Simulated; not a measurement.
Species: neutral terbium. Configuration: [Xe] 4f9 6s2.

Calculated with a radial shooting solver on a logarithmic mesh with Libxc functionals: Dirac Kohn-Sham, PBE, spin-unpolarised, spherical densities, point nucleus; open shells are shared between the two j in proportion to 2j + 1; speed of light set to 171.295 atomic units (1.25 times the physical value, a model run).

Energy parts (Ry):
| part | energy |
|---|---|
| total | -23058.4583 |
| kinetic | 24340.8221 |
| electron-nucleus | -55952.4070 |
| Hartree | 9058.5383 |
| exchange-correlation | -505.4117 |

Orbitals (lengths in bohr, moments of r in powers of bohr):
\begin{tabular}{lrrrr}
orbital & occ. & eigenvalue (Ry) & <r^2> & <1/r> \\ \hline
1s1/2 & 2 & -3716.600 & 0.0006668 & 69.62 \\
2s1/2 & 2 & -607.2130 & 0.01045 & 16.47 \\
2p1/2 & 2 & -577.4615 & 0.007652 & 16.47 \\
2p3/2 & 4 & -544.2391 & 0.008437 & 15.23 \\
3s1/2 & 2 & -134.3878 & 0.06871 & 6.093 \\
3p1/2 & 2 & -121.3159 & 0.06403 & 6.019 \\
3p3/2 & 4 & -114.4841 & 0.06846 & 5.706 \\
3d3/2 & 4 & -91.27937 & 0.05448 & 5.594 \\
3d5/2 & 6 & -89.70100 & 0.05573 & 5.510 \\
4s1/2 & 2 & -26.36808 & 0.3472 & 2.566 \\
4p1/2 & 2 & -21.23781 & 0.3654 & 2.463 \\
4p3/2 & 4 & -19.72484 & 0.3900 & 2.355 \\
4d3/2 & 4 & -11.01211 & 0.4465 & 2.139 \\
4d5/2 & 6 & -10.72195 & 0.4563 & 2.111 \\
4f5/2 & 3.85714 & -0.33824 & 1.067 & 1.535 \\
4f7/2 & 5.14286 & -0.30000 & 1.105 & 1.519 \\
5s1/2 & 2 & -3.29408 & 2.098 & 0.9689 \\
5p1/2 & 2 & -1.93289 & 2.724 & 0.8472 \\
5p3/2 & 4 & -1.74218 & 2.964 & 0.8080 \\
6s1/2 & 2 & -0.26469 & 20.78 & 0.2924 \\
\end{tabular}

The highest occupied level is 6s1/2 at -3.601 eV. The density falls to 0.001 e/bohr^3 at r = 5.24 bohr.

The calculation behind this needed 0.17 s of wall time on one thread of Arm Neoverse V2. The host was shared with other jobs.
